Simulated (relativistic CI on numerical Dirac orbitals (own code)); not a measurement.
**Forbidden transitions in Hs¹⁰⁴⁺**

These numbers are calculated, not measured: Dirac-Coulomb-Breit CI, orbitals from a KLI potential per configuration, a model potential for QED, unscaled Slater integrals (own radial code, finite nucleus).

Configurations in the expansion (outside the closed core 1s2): 2s2, 2s 2p, 2p2, 2p 3s, 2p 3p, 2s 3s, 2s 3p, 2s 3d, 2s 4s, 2s 4p, 2s 4d, 2s 4f, 3s2, 3s 3p, 3p2. Levels of other configurations are missing.

| λ vac (nm) | Lower | Upper | Type | A (s⁻¹) | log gf |
| --- | --- | --- | --- | --- | --- |
| 0.03170 | 2s 2p 3P°_1 [3] | 2s 4f 3F°_3 [41] | E2 | 5.46e+13 | -2.24 |
| 0.03193 | 2s 2p 3P°_1 [3] | 2s 4p 3P°_2 [35] | E2 | 6.94e+12 | -3.28 |
| 0.03862 | 2s2 1S_0 [1] | 2s 3d 1D_2 [26] | E2 | 2.07e+14 | -1.64 |
| 0.03985 | 2s 2p 3P°_0 [2] | 2s 3p 3P°_2 [19] | E2 | 7.54e+12 | -3.05 |
| 0.03990 | 2s 2p 3P°_1 [3] | 2s 3p 3P°_2 [19] | E2 | 1.15e+13 | -2.86 |
| 0.04154 | 2s 2p 3P°_2 [5] | 2s 4f 3F°_4 [43] | E2 | 7.24e+13 | -1.77 |
| 0.04176 | 2s 2p 1P°_1 [6] | 2s 4f 1F°_3 [44] | E2 | 6.14e+13 | -1.95 |
| 0.05717 | 2s 2p 3P°_2 [5] | 2s 3p 3P°_2 [19] | E2 | 1.12e+13 | -2.56 |
| 0.05759 | 2s 2p 1P°_1 [6] | 2s 3p 3P°_2 [19] | E2 | 4.65e+12 | -2.94 |
| 0.06564 | 2s 2p 3P°_2 [5] | 2s 3p 3P°_0 [14] | E2 | 2.66e+13 | -2.77 |
| 0.06620 | 2s 2p 1P°_1 [6] | 2s 3p 3P°_0 [14] | M1 | 3.80e+12 | -3.60 |
| 0.13209 | 2s 2p 3P°_1 [3] | 2s 2p 3P°_2 [5] | E2 | 1.00e+11 | -3.88 |
| 0.13209 | 2s 2p 3P°_1 [3] | 2s 2p 3P°_2 [5] | M1 | 3.23e+12 | -2.37 |

Terms are leading LS components. Brackets give the number of a level in order of energy, since labels repeat. The list gives strong lines, with weight on those to low levels, among the lowest 48 of 58 levels, so that lines to higher ones, which can be the strongest, are missing. Levels whose partners in the same complex of configurations lie outside the list can be far off, and so can their lines. Rates are taken at the computed energies, electric ones in the length gauge.

At this charge energies of transitions that change n are usually good to better than 1 %, and those within a shell (Δn = 0) to a few per cent.

LS names give the leading component of a level, which can be under half, so a name can repeat, a term be missing and a line seem to break the LS rules.

The run behind this took 0.67 s of wall time on one thread (processor not recorded).
